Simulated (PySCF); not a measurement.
**Correlation energy of V⁻ (vanadium, charge -1)**

[Ar] 3d4 4s2, high-spin 5D determinant. Computed with PySCF 2.14 in aug-cc-pVDZ (7s6p4d2f, 59 functions), with the non-relativistic Hamiltonian (point nucleus). Frozen: [Ar]; 6 electrons correlated.

| level | correlation energy (mhartree) |
| --- | --- |
| CCSD | -90.69 |
| (T) | -5.50 |
| CCSD(T) | -96.19 |

Diagnostics: T1 = 0.13, D1 = 0.4315, largest double amplitude 0.111.

T1 exceeds 0.03, a sign that the reference determinant is poor.

Cost of the coupled-cluster step: about 5 core-seconds, for 6 correlated electrons.
